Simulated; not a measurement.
Reactions of Br2Mg, SMILES `[Br][Mg][Br]`.

Program: an electronic-structure code. Geometries: PBE0-D4/def2-TZVP. ΔE: electronic, gas phase. CBS: MP2 limit from def2 TZ/QZ plus the TZ coupled-cluster correction, frozen cores. This one scheme is used for every species, atoms too. Functionals use def2-TZVPP. B3LYP here is the variant with VWN-RPA as its local correlation; programs differ in this. No spin–orbit coupling; open shells (•) take unrestricted orbitals. Spin–orbit coupling would lower the free atoms: clearly for Br. For Br, Ga, Mg outer-core shells are correlated without core-valence functions, so the limit isn't a true one: a few kJ/mol of doubt a bond, and 10 to 20 or more in all where bonds break to atoms. Scalar relativity is left out up to krypton. One conformer a species, not always the lowest.

```tsv
reaction	PBE0-D4 (kcal/mol)	B3LYP-D4 (kcal/mol)	r2SCAN-D4 (kcal/mol)	CCSD(T)/CBS(def2) (kcal/mol)
`[Br][Mg][Br]` → 2 Br• + Mg (atom)	164.5	158.7	172.1	170.8
`[Br][Mg][Br]` → Br• + `[Mg][Br]`•	96.8	95.3	99.0	104.8
`[Br][Mg][Br]` + `O[SiH](O)[SiH3]` → `[MgH][Br]` + `O[Si](O)([SiH3])Br`	20.0	20.2	20.9	21.6
`[Br][Mg][Br]` + H₂O → `[OH][Mg][Br]` + HBr	22.7	20.4	21.3	21.1
`[Br][Mg][Br]` + NH₃ → `[NH2][Mg][Br]` + HBr	36.7	35.3	36.4	35.6
`[Br][Mg][Br]` + `C[O][Ga]([OH])[Cl]` → `[Cl][Mg][Br]` + `C[O][Ga]([OH])[Br]`	-0.6	-1.0	-0.6	-0.9
`[Br][Mg][Br]` + `[F][Zn][Cl]` → `[Cl][Mg][Br]` + `[F][Zn][Br]`	-1.8	-2.2	-1.8	-2.1
`[Br][Mg][Br]` + `N=C(F)C=O` → `[F][Mg][Br]` + `N=C(Br)C=O`	7.6	5.1	6.7	4.5
`[Br][Mg][Br]` + CH₃OH → `C[O][Mg][Br]` + HBr	22.8	20.5	21.6	20.7
`[Br][Mg][Br]` + H–F → `[F][Mg][Br]` + HBr	8.6	6.0	7.1	7.8
```

Largest T1 diagnostic: 0.016, for `[F][Zn][Cl]`.

Wall times of runs on species here (2 to 10 atoms): PBE0-D4/def2-TZVPP single point (21 runs), 0.15 to 11 s each on 2 to 4 threads; PBE0-D4/def2-TZVP vibrational analysis (20 runs), 0.8 s to 9.2 min each on 2 to 4 threads, plus one NVIDIA H100 GPU for 2 of the runs. They ran on various AMD EPYC, Arm Neoverse and Intel Xeon processors (where recorded). Some hosts and some GPUs were shared with other jobs. The program was a development build.
